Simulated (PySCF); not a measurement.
Finite-field polarisability of Co⁺ (cobalt, charge +1)

[Ar] 3d8, high-spin 3F determinant. All numbers are calculated (PySCF 2.14, scalar relativity by spin-free X2C-1e, in ANO-RCC-VTZP (6s5p3d2f1g, 59 functions)). Frozen: [Ar]. Energy changes in a uniform field (μhartree):

```json
{"axis": "x", "F (au)": "0.0059", "HF": "-101.433", "MP2": "-126.983", "CCSD": "-120.543", "CCSD(T)": "-123.099"}
{"axis": "x", "F (au)": "0.0118", "HF": "-405.956", "MP2": "-508.399", "CCSD": "-482.602", "CCSD(T)": "-492.851"}
{"axis": "y", "F (au)": "0.0059", "HF": "-101.433", "MP2": "-126.983", "CCSD": "-120.543", "CCSD(T)": "-123.099"}
{"axis": "y", "F (au)": "0.0118", "HF": "-405.956", "MP2": "-508.399", "CCSD": "-482.602", "CCSD(T)": "-492.851"}
{"axis": "z", "F (au)": "0.0059", "HF": "-101.433", "MP2": "-126.983", "CCSD": "-120.543", "CCSD(T)": "-123.099"}
{"axis": "z", "F (au)": "0.0118", "HF": "-405.956", "MP2": "-508.399", "CCSD": "-482.602", "CCSD(T)": "-492.851"}
```

(1) Derive α along x at CCSD(T) from the two fields.

(2) And the mean polarisability at each level?

The basis has no added diffuse functions, which lowers α.

Answers

(1) With ΔE = −αF²/2 − γF⁴/24, α = −(16 ΔE(F) − ΔE(2F))/(6F²) = 7.070 bohr³.

(2) HF 5.827, MP2 7.294, CCSD 6.924, CCSD(T) 7.070 bohr³.
